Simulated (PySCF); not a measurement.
Order these species by their calculated properties.

Each SMILES stands for a single optimised conformer of the isolated species, non-relativistic unless stated. Electronic properties by PySCF.

The conformers computed, where there is a choice (atom-mapped SMILES and torsion angles):
- `[CH3:1][CH2:2][C@@H:3]1[SiH2:4][CH2:5][Si@@H:6]1[CH2:7][Cl:8]`: C1–C2–C3–Si4 -68°, C5–Si6–C7–Cl8 -171°
- `[CH3:1][C@@H:2]([Cl:3])[CH2:4][SiH2:5][SiH2:6][SiH2:7][F:8]`: C1–C2–C4–Si5 -167°, C2–C4–Si5–Si6 80°, C4–Si5–Si6–Si7 18°, Si5–Si6–Si7–F8 28°
- `[CH3:1][S:2][SiH2:3]/[C:4]([CH2:5][F:6])=[C:7](/[CH3:8])[F:9]`: C1–S2–Si3–C4 -57°, S2–Si3–C4–C5 -84°, Si3–C4–C5–F6 -127°
- `[O:1]=[C:2]1[CH:3][O:4][C@H:5]1[CH:6]1[CH2:7][CH2:8][CH2:9]1`: O4–C5–C6–C7 -59°
- `[CH:1]=[C:2]=[CH:3][C@@H:4]([CH3:5])[CH:6]([F:7])[F:8]`: C2–C3–C4–C5 126°, C3–C4–C6–F7 176°
- `[CH3:1][CH2:2][Si@:3]([CH3:4])([NH:5])[SiH3:6]`: C1–C2–Si3–C4 -169°, H–N5–Si3–C2 -22°
- `[CH3:1][C:2]#[C:3][SiH2:4][Si@@H:5]([CH2:6][Cl:7])[CH:8]([Cl:9])[Cl:10]`: C3–Si4–Si5–C6 -165°, Si4–Si5–C6–Cl7 -60°, Si4–Si5–C8–Cl9 -177°
- `[CH2:1]=[C:2]([CH3:3])[Si:4]1([Cl:5])[CH2:6][CH2:7][CH2:8]1`: C1–C2–Si4–Cl5 165°
- `[CH3:1][CH2:2][P:3](=[O:4])([O-:5])[CH2:6][CH3:7]`: C1–C2–P3–O4 -66°, C2–P3–C6–C7 180°

The conformers of `CC(C)[C@@H]1CO[SiH2]S1`, `ClC(Cl)[Si@@H](Cl)[SiH]1CC=CC1`, `C[C@@H]1[SiH2]CC[Si@@H]1CCl` and `CC(=O)[C]1CCCC1=O` [doublet state] aren't listed.

Question: Rank by HOMO–LUMO gap, highest first (PBE0/pcSseg-1 at GFN2-xTB geometries).
A. `CC[C@@H]1[SiH2]C[Si@@H]1CCl`
B. `ClC(Cl)[Si@@H](Cl)[SiH]1CC=CC1`
C. `CS[SiH2]/C(CF)=C(/C)F`
D. `[SiH2]([SiH2][SiH2]F)C[C@H](Cl)C`
E. `S1[C@H](C(C)C)CO[SiH2]1`
F. `C[C@@H]1[SiH2]CC[Si@@H]1CCl`

Answer: F (7.85 eV), A (7.49 eV), D (7.24 eV), E (6.90 eV), B (6.43 eV), C (5.98 eV).

Question: Rank by isotropic g value, highest first (unrestricted B3LYP/pcH-1, mean-field spin–orbit at GFN2-xTB geometries).
A. `CC[Si@](C)([NH])[SiH3]` [radical]
B. `[CH]=C=C[C@@H](C)C(F)F` [radical]
C. `CC(=O)[C]1CCCC1=O` [radical]
D. `C1CCC1[C@@H]1O[CH]C1=O` [radical]

Answer: C (2.00643), A (2.00513), D (2.00493), B (2.00271).

Question: By how much do the two ends of that ranking differ?

Answer: By 0.00372, between `CC(=O)[C]1CCCC1=O` [doublet state] and `[CH]=C=C[C@@H](C)C(F)F` [doublet state].

Question: Rank by dipole moment, lowest first (PBE0/pcSseg-1 at GFN2-xTB geometries).
A. `CC[C@@H]1[SiH2]C[Si@@H]1CCl`
B. `C[C@@H](Cl)C[SiH2][SiH2][SiH2]F`
C. `CS[SiH2]/C(CF)=C(/C)F`
D. `CC#C[SiH2][Si@@H](CCl)C(Cl)Cl`

Answer: B (1.48 D), A (1.69 D), C (2.13 D), D (3.12 D).

Question: Rank by HOMO energy, lowest first (PBE0/pcSseg-1 at GFN2-xTB geometries).
A. `C(C)([C@@H]1CO[SiH2]S1)C`
B. `CC[C@@H]1[SiH2]C[Si@@H]1CCl`
C. `CC#C[SiH2][Si@@H](CCl)C(Cl)Cl`
D. `C=C([Si]1(Cl)CCC1)C`
E. `C1=CC[SiH](C1)[Si@@H](C(Cl)Cl)Cl`
F. `C[C@@H](Cl)C[SiH2][SiH2][SiH2]F`

Answer: F (-8.26 eV), C (-7.77 eV), B (-7.55 eV), D (-7.44 eV), E (-7.31 eV), A (-6.83 eV).

Question: By how much do the two ends of that ranking differ?

Answer: By 1.43 eV, between `CC(C)[C@@H]1CO[SiH2]S1` and `C[C@@H](Cl)C[SiH2][SiH2][SiH2]F`.

Question: Rank by smallest rotational constant, lowest first (GFN2-xTB).
A. `C=C(C)[Si]1(Cl)CCC1`
B. `CCP(=O)([O-])CC`
C. `CC[C@@H]1[SiH2]C[Si@@H]1CCl`
D. `O=C1[CH]O[C@H]1C1CCC1` [radical]
E. `CC#C[SiH2][Si@H](C(Cl)Cl)CCl`

Answer: E (0.283 GHz), C (0.582 GHz), A (0.851 GHz), D (1.069 GHz), B (1.419 GHz).

Cost: 13 timed runs behind this (inputs of 15 to 21 atoms) needed 32 s to 2.5 min of wall time each (median 84 s), on one thread of various Arm Neoverse and Intel Xeon processors. The hosts were shared with other jobs.
